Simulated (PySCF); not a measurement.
Match the calculated data to a structure.

All candidates are C5H12Si.

* Triplet: lowest triplet excitation (Tamm–Dancoff): 4.35 eV [TDA CAM-B3LYP/def2-SVPD]
* Polarisability: 87.2 au [CAM-B3LYP/def2-SVPD]
* Dipole: 0.10 D [CAM-B3LYP/def2-SVPD]
* Rotational structure: rotational constants A, B, C: 3.007, 1.924, 1.896 GHz [GFN2-xTB]
* UV, first state: lowest singlet excitation: 6.61 eV (188 nm, f = 0.005) [TDDFT CAM-B3LYP/def2-SVPD]
* UV, strongest line: among the 8 lowest singlet transitions: S2 at 7.20 eV (172 nm, f = 0.416) [TDDFT CAM-B3LYP/def2-SVPD]

Gas-phase values; electronic properties from PySCF, density fitting. Levels stand in brackets. Isolated species at its GFN2-xTB geometry, gas phase.

Question: Which candidate is it?
A. `CC(C)[C@H]1C[SiH2]1`
B. `C=C[Si](C)(C)C`
C. `CCC[C@@H]1C[SiH2]1`
D. `C[C@H]1C[C@@H]([SiH3])C1`

Answer: B. It is `C=C[Si](C)(C)C`. Numbering: `[CH2:1]=[CH:2][Si:3]([CH3:4])([CH3:5])[CH3:6]`. Its formula, C5H12Si, gives 1 degree of unsaturation: 0 rings and 1 π bond in the structure found. The optimised geometry has point group C1 and is an asymmetric top.

The others, at the same levels:
- `CCC[C@@H]1C[SiH2]1` fails: its computed lowest singlet excitation is 6.22 eV (199 nm, f = 0.226) (against 6.61 eV), lowest triplet excitation (Tamm–Dancoff) is 4.82 eV (against 4.35 eV) and rotational constant A is 8.425 GHz (against 3.007 GHz).
- `CC(C)[C@H]1C[SiH2]1` fails: its computed lowest singlet excitation is 6.25 eV (198 nm, f = 0.202) (against 6.61 eV), lowest triplet excitation (Tamm–Dancoff) is 4.84 eV (against 4.35 eV) and rotational constant A is 4.856 GHz (against 3.007 GHz).
- `C[C@H]1C[C@@H]([SiH3])C1` fails: its computed lowest singlet excitation is 7.42 eV (167 nm, f = 0.007) (against 6.61 eV), lowest triplet excitation (Tamm–Dancoff) is 7.12 eV (against 4.35 eV) and strongest line among the 8 lowest singlet transitions is S5 at 8.26 eV (150 nm, f = 0.137) (against S2 at 7.20 eV).

Each candidate is one conformer, not necessarily the lowest. Dipoles, sizes and rotational constants follow the conformer. The torsions of the flexible species, by atom-mapped SMILES:
- `[CH2:1]=[CH:2][Si:3]([CH3:4])([CH3:5])[CH3:6]`: C1–C2–Si3–C4 -103°
- `[CH3:1][CH2:2][CH2:3][C@@H:4]1[CH2:5][SiH2:6]1`: C1–C2–C3–C4 178°, C2–C3–C4–C5 -75°
- `[CH3:1][CH:2]([CH3:3])[C@H:4]1[CH2:5][SiH2:6]1`: C1–C2–C4–C5 76°

Run times: 4 timed runs behind this (TDDFT CAM-B3LYP/def2-SVPD; inputs of 18 atoms) needed 53 to 93 s of wall time each, on one thread of Arm Neoverse N1 (where recorded). Some hosts were shared, so the times are rough.
